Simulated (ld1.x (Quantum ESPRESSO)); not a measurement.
## Logarithmic derivatives: polonium, TM

| Quantity | Value |
| --- | --- |
| Element | Po |
| Generator | ld1.x (Quantum ESPRESSO) 7.5 |
| Type | norm-conserving Troullier–Martins (Kleinman–Bylander form) |
| Functional | PBE |
| Relativity | scalar-relativistic |
| Frozen core | [Xe] 4f14 |
| Valence charge | 16 |
| Reference configuration | 5d10 6s1.5 6p4.5 |
| Partial waves | 6s (bound): rc 1.40 bohr; 5d (bound): rc 1.05 bohr; 6p (bound): rc 1.75 bohr |
| Local potential | the p channel |
| Core correction | Bessel-smoothed model core, default radius (core density twice the valence density) |

The phase is arctan(r·u′/u) with u = r·R(r), unwrapped; energies in Ry, scanned from -5 to 5 Ry. A pole is an energy at which the radial function vanishes at the test radius. The pseudo phase is shifted by a multiple of π to meet the all-electron one at the reference energy, and phase errors are pseudo minus all-electron; the curves can meet again beyond the range given. Levels narrower than the energy grid can be missing from the lists of poles.

```csv
channel,radius (bohr),reference energy (Ry),"poles, all-electron","poles, pseudo",unbroken range about the reference energy with phases within 0.05 rad,phase error 1 Ry above the reference energy (rad)
s,1.89,-1.28,3.65,4.84,the whole range,+0.013
p,1.89,-0.44,none,3.01,below 0.4,-0.081
d,1.89,-2.50,-1.77,-1.72,-2.9 to 0.4,+0.015
```

Note: ghost state, extra bound levels that the all-electron valence spectrum of the same l lacks: s at -167.4 eV. A true bound ghost makes a file unfit for plane-wave use.

Phases in the s channel:

```csv
E (Ry),all-electron,pseudo
-5.00,1.229,1.250
-4.74,1.211,1.231
-4.48,1.190,1.210
-4.22,1.165,1.185
-3.96,1.136,1.156
-3.70,1.101,1.121
-3.44,1.058,1.079
-3.18,1.006,1.026
-2.92,0.940,0.959
-2.66,0.853,0.872
-2.40,0.739,0.755
-2.14,0.584,0.597
-1.88,0.376,0.385
-1.62,0.109,0.112
-1.36,-0.195,-0.195
-1.10,-0.488,-0.487
-0.84,-0.729,-0.724
-0.58,-0.911,-0.903
-0.32,-1.046,-1.034
-0.06,-1.147,-1.132
0.20,-1.224,-1.207
0.46,-1.284,-1.265
0.72,-1.333,-1.312
0.98,-1.372,-1.349
1.24,-1.405,-1.381
1.50,-1.433,-1.407
1.76,-1.457,-1.430
2.02,-1.478,-1.450
2.28,-1.497,-1.467
2.54,-1.514,-1.483
2.80,-1.529,-1.496
3.06,-1.543,-1.509
3.32,-1.556,-1.520
3.58,-1.567,-1.530
3.84,-1.579,-1.540
4.10,-1.589,-1.548
4.36,-1.600,-1.557
4.62,-1.609,-1.565
4.88,-1.619,-1.572
```

The phases are scanned on a grid, which can step over a narrow ghost, so a range of agreement may be shorter than given.

Timing: the run behind this took 2.2 s (wall time) on one thread (processor not recorded).
